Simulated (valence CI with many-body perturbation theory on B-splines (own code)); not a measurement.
Missing levels of Rn73+

Method: valence CI with perturbative core correlation (CI+MBPT): three valence electrons over a frozen Dirac-Fock core [Ne], a basis of 11 s, 11 p, 10 d, 8 f, 5 g, 2 h functions for each j, with the one-electron correlation potential Σ1, the two-electron term Σ2, the three-electron term Σ3, Breit, model QED; selected CI, second order for the rest, scaled by the run's own slope (own B-spline code, finite nucleus).

The last digits are not significant, and no measured levels were compared; by estimate large intervals hold to a few tenths of a per cent, small ones and those within an open d or f shell to about a per cent.

```
                     Level   E (Ry)
        (3s^2 3p1/2) J=1/2    0.000
        (3s 3p1/2^2) J=1/2   15.851
        (3s^2 3p3/2) J=3/2   55.359
(3s 3p1/2 3p3/2) J=3/2 [a]   68.394
    (3s 3p1/2 3p3/2) J=5/2   70.059
(3s 3p1/2 3p3/2) J=3/2 [b]        ?
    (3s 3p1/2 3p3/2) J=1/2   72.776
        (3s^2 3d3/2) J=3/2   76.397
(3s 3p1/2 3d3/2) J=3/2 [a]        ?
        (3s^2 3d5/2) J=5/2   87.478
     (3p1/2^2 3p3/2) J=3/2   88.081
    (3s 3p1/2 3d3/2) J=5/2        ?
    (3s 3p1/2 3d3/2) J=1/2   91.217
(3s 3p1/2 3d3/2) J=3/2 [b]   92.085
(3s 3p1/2 3d5/2) J=5/2 [a]  100.843
    (3s 3p1/2 3d5/2) J=7/2        ?
(3s 3p1/2 3d5/2) J=5/2 [b]  103.100
    (3s 3p1/2 3d5/2) J=3/2  103.432
     (3p1/2^2 3d3/2) J=3/2        ?
     (3p1/2^2 3d5/2) J=5/2        ?
```

Levels are named by their leading jj configuration (3d3/2^4 stands for four electrons in 3d with j = 3/2), which in mixed levels can hold well under half, so a name can repeat and another be missing. Letters in brackets count levels of one name in rising energy.

Problem. The levels stand in rising order. What does the calculation give for the missing energies?

Solution. (3s 3p1/2 3p3/2) J=3/2 [b] 71.724; (3s 3p1/2 3d3/2) J=3/2 [a] 86.810; (3s 3p1/2 3d3/2) J=5/2 88.773; (3s 3p1/2 3d5/2) J=7/2 102.213; (3p1/2^2 3d3/2) J=3/2 106.283; (3p1/2^2 3d5/2) J=5/2 119.804.

Run time: a run of the calculation behind this took 37 s (wall time) on one thread of AMD EPYC 9B45 (Zen 5). The host was shared, so the time is rough.
